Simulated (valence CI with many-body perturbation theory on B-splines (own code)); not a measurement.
## E1 transitions of Lr⁹⁰⁺

Calculated by relativistic CI+MBPT: three valence electrons over a frozen Dirac-Fock core [Ne], radial functions for each j: 11 s, 11 p, 10 d, 8 f, 5 g, 2 h, with the one-electron correlation potential Σ1, the two-electron term Σ2, the three-electron term Σ3, Breit, model QED; selected CI, second order for the rest, scaled by the run's own slope (own B-spline code, finite nucleus).

The last digits are not significant, and no measured levels were compared; by estimate large intervals hold to a few tenths of a per cent, small ones and those within an open d or f shell to about a per cent.

Lines 151 to 200 of 547 in falling wavelength, among levels below 613.94 Ry, chosen from the strongest by gf and those to the six lowest levels. Wavelengths and rates use the calculated energies. Electric multipoles are in the length gauge, E1 and E2 with the static RPA response of the core. Weak lines are less certain than strong ones. Lines between different terms over intervals too small for the method are left out, as are lines whose strength nearly cancels. The highest levels of a list are the least certain.

Levels are named by their leading jj configuration (3d3/2^4 stands for four electrons in 3d with j = 3/2), which in mixed levels can hold well under half, so a name can repeat and another be missing. Letters in brackets count levels of one name in rising energy.

```csv
λ vac (nm),Upper,Lower,A (s⁻¹),S (a.u.) with core polarisation,S without
1.693,(3s 3d5/2^2) J=1/2,(3s 3p3/2 3d5/2) J=1/2,1.22e+12,5.85e-03,5.90e-03
1.690,(3p1/2 3d5/2^2) J=9/2,(3p1/2 3p3/2 3d5/2) J=9/2,6.82e+11,1.62e-02,1.64e-02
1.690,(3d3/2 3d5/2^2) J=9/2,(3p3/2 3d3/2 3d5/2) J=9/2 [a],8.12e+11,1.93e-02,1.95e-02
1.689,(3p1/2 3d5/2^2) J=5/2,(3p1/2 3p3/2 3d5/2) J=5/2 [a],1.63e+12,2.32e-02,2.34e-02
1.685,(3s 3p1/2 3d5/2) J=5/2 [b],(3s 3p1/2 3p3/2) J=5/2,3.24e+11,4.60e-03,4.64e-03
1.682,(3s 3d5/2^2) J=5/2,(3s 3p3/2 3d5/2) J=5/2 [a],2.19e+12,3.08e-02,3.11e-02
1.679,(3d3/2 3d5/2^2) J=5/2 [b],(3p3/2 3d3/2 3d5/2) J=5/2 [b],6.13e+11,8.59e-03,8.67e-03
1.678,(3s 3d5/2^2) J=3/2,(3s 3p3/2 3d5/2) J=3/2 [a],1.27e+12,1.18e-02,1.19e-02
1.676,(3s 3p1/2 3d5/2) J=3/2,(3s 3p1/2 3p3/2) J=5/2,4.15e+10,3.86e-04,3.90e-04
1.675,(3s 3d3/2 3d5/2) J=9/2,(3s 3p3/2 3d3/2) J=7/2,1.61e+12,3.74e-02,3.77e-02
1.662,(3s 3d5/2^2) J=9/2,(3s 3p3/2 3d5/2) J=9/2,9.71e+11,2.20e-02,2.22e-02
1.646,(3s 3p3/2 3d5/2) J=7/2 [b],(3s 3p3/2^2) J=5/2,8.59e+11,1.51e-02,1.52e-02
1.644,(3p3/2 3d5/2^2) J=7/2 [b],(3p3/2^2 3d5/2) J=7/2,1.20e+12,2.11e-02,2.13e-02
1.632,(3p3/2 3d5/2^2) J=3/2 [b],(3p3/2^2 3d5/2) J=1/2,6.89e+11,5.91e-03,5.96e-03
1.621,(3s 3p1/2 3d5/2) J=5/2 [b],(3s 3p1/2 3p3/2) J=3/2 [a],4.97e+09,6.27e-05,6.32e-05
1.612,(3s 3p1/2 3d5/2) J=3/2,(3s 3p1/2 3p3/2) J=3/2 [a],1.42e+11,1.17e-03,1.18e-03
1.407,(3s 3p1/2 4p3/2) J=3/2 [b],(3s 3p1/2 4s) J=1/2 [b],6.41e+12,3.52e-02,3.53e-02
1.404,(3s 3p1/2 4p3/2) J=1/2,(3s 3p1/2 4s) J=1/2 [b],9.97e+12,2.72e-02,2.73e-02
1.396,(3s 3p1/2 4p3/2) J=5/2,(3s 3p1/2 4s) J=3/2,8.65e+12,6.97e-02,6.98e-02
1.386,(3s^2 4d3/2) J=3/2,(3s^2 4p1/2) J=1/2,1.09e+13,5.72e-02,5.74e-02
1.384,(3s 3p1/2 4p3/2) J=3/2 [a],(3s 3p1/2 4s) J=1/2 [a],1.16e+13,6.08e-02,6.09e-02
1.382,(3s^2 4p3/2) J=3/2,(3s^2 4s) J=1/2,1.24e+13,6.44e-02,6.46e-02
1.375,(3s 3p1/2 4p3/2) J=3/2 [b],(3s 3p1/2 4s) J=3/2,5.71e+12,2.93e-02,2.94e-02
1.347,(3s^2 4d5/2) J=5/2,(3s 3p1/2 4s) J=3/2,3.25e+12,2.35e-02,2.36e-02
0.7725,(3s^2 3p3/2) J=3/2,(3s 3p1/2^2) J=1/2,2.73e+10,2.48e-05,2.51e-05
0.5828,(3p3/2 3d3/2 3d5/2) J=9/2 [a],(3s 3d3/2 3d5/2) J=7/2 [b],3.48e+12,3.40e-03,3.44e-03
0.5826,(3p3/2^2 3d5/2) J=7/2,(3s 3p3/2 3d5/2) J=5/2 [b],1.54e+13,1.20e-02,1.21e-02
0.5803,(3p3/2 3d3/2 3d5/2) J=7/2 [a],(3s 3d3/2 3d5/2) J=7/2 [b],5.75e+12,4.44e-03,4.48e-03
0.5783,(3p3/2 3d3/2 3d5/2) J=3/2 [a],(3s 3d3/2 3d5/2) J=3/2 [b],1.01e+13,3.87e-03,3.91e-03
0.5782,(3s 3p1/2 3p3/2) J=3/2 [a],(3s^2 3p1/2) J=1/2,4.31e+11,1.64e-04,1.66e-04
0.5782,(3p3/2 3d3/2 3d5/2) J=5/2 [b],(3s 3d3/2 3d5/2) J=3/2 [b],7.59e+12,4.35e-03,4.39e-03
0.5780,(3p3/2^2 3d3/2) J=1/2,(3s 3p3/2 3d3/2) J=1/2 [b],2.74e+13,5.22e-03,5.27e-03
0.5778,(3s 3p3/2 3d3/2) J=5/2 [b],(3s^2 3d3/2) J=3/2,4.35e+12,2.49e-03,2.51e-03
0.5776,(3p3/2 3d5/2^2) J=5/2 [a],(3s 3d5/2^2) J=3/2,1.69e+13,9.62e-03,9.73e-03
0.5764,(3p3/2^2 3d5/2) J=1/2,(3s 3p3/2 3d5/2) J=3/2 [b],2.62e+13,4.95e-03,5.01e-03
0.5760,(3s 3p3/2 3d5/2) J=5/2 [a],(3s^2 3d5/2) J=5/2,9.00e+12,5.10e-03,5.15e-03
0.5760,(3p1/2 3p3/2 3d5/2) J=7/2 [a],(3s 3p1/2 3d5/2) J=5/2 [b],2.75e+12,2.07e-03,2.09e-03
0.5753,(3p3/2 3d5/2^2) J=5/2 [a],(3s 3d5/2^2) J=7/2,1.47e+13,8.31e-03,8.40e-03
0.5752,(3p3/2 3d3/2 3d5/2) J=5/2 [a],(3s 3d3/2 3d5/2) J=5/2 [b],1.65e+13,9.32e-03,9.42e-03
0.5748,(3p3/2 3d3/2 3d5/2) J=5/2 [b],(3s 3d3/2 3d5/2) J=5/2 [b],8.60e+12,4.84e-03,4.89e-03
0.5745,(3p3/2 3d5/2^2) J=7/2 [a],(3s 3d5/2^2) J=7/2,9.85e+12,7.37e-03,7.45e-03
0.5745,(3p3/2 3d3/2 3d5/2) J=9/2 [a],(3s 3d3/2 3d5/2) J=7/2 [a],2.15e+13,2.01e-02,2.03e-02
0.5744,(3p3/2^2 3d3/2) J=7/2,(3s 3p3/2 3d3/2) J=5/2 [c],8.90e+13,6.66e-02,6.73e-02
0.5742,(3p3/2^2 3d5/2) J=7/2,(3s 3p3/2 3d5/2) J=7/2 [b],1.35e+13,1.01e-02,1.02e-02
0.5741,(3p3/2^2 3d5/2) J=9/2,(3s 3p3/2 3d5/2) J=7/2 [b],5.40e+13,5.04e-02,5.10e-02
0.5738,(3p1/2 3p3/2^2) J=3/2,(3s 3p1/2 3p3/2) J=1/2,2.22e+13,8.27e-03,8.36e-03
0.5737,(3s 3p3/2^2) J=5/2,(3s^2 3p3/2) J=3/2,1.76e+13,9.83e-03,9.94e-03
0.5733,(3p3/2^2 3d3/2) J=3/2 [a],(3s 3p3/2 3d3/2) J=3/2 [b],1.37e+13,5.10e-03,5.16e-03
0.5733,(3p3/2 3d5/2^2) J=9/2,(3s 3d5/2^2) J=7/2,1.90e+13,1.77e-02,1.78e-02
0.5729,(3p3/2 3d3/2 3d5/2) J=11/2,(3s 3d3/2 3d5/2) J=9/2,7.79e+13,8.68e-02,8.78e-02
```

The calculation behind this took 69 s on one thread of Arm Neoverse V1. The host was shared with other jobs.
